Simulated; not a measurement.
Ds I, 110 electrons, occupied as [Rn] 5f14 6d9 7s1 (a chosen configuration; the ground configuration is not known). Calculated with a radial shooting solver on a logarithmic mesh with Libxc functionals: scalar-relativistic Kohn-Sham, PBEsol, spin-polarised, spherical densities, finite nucleus; open shells are filled with parallel spins first (spin-orbit coupling, left out, can overturn this in heavy ions); Fermi nuclear charge, rms radius 6.05 fm (estimated from 0.836 A^(1/3) + 0.57 fm).

Normalised radial functions P(r) = r R(r), r in bohr:

r            6p up
0.0008552   0.0043
0.001168    0.0069
0.001596    0.0111
0.002198    0.0178
0.003003    0.0282
0.004102    0.0439
0.005604    0.0671
0.007656    0.0996
0.01046     0.1413
0.01429     0.1868
0.01952     0.2209
0.02667     0.2143
0.03673     0.1271
0.05018    -0.0490
0.06855    -0.2454
0.09365    -0.2886
0.1279     -0.0357
0.1748      0.3407
0.2388      0.3395
0.3262     -0.2067
0.4457     -0.5960
0.6137     -0.1003
0.8384      0.7680
1.145       1.0832
1.565       0.7555
2.138       0.3137
2.921       0.0772
3.99        0.0101
5.451       0.0006
7.447       0.0000

6p up: eigenvalue -52.931 eV, 4 radial nodes at r = 0.0465, 0.132, 0.295, 0.636 bohr, <r> = 1.23 bohr, 90 % of the charge inside 1.76 bohr.

Timing: the run behind this took 0.31 s (wall time) on one thread (processor not recorded).
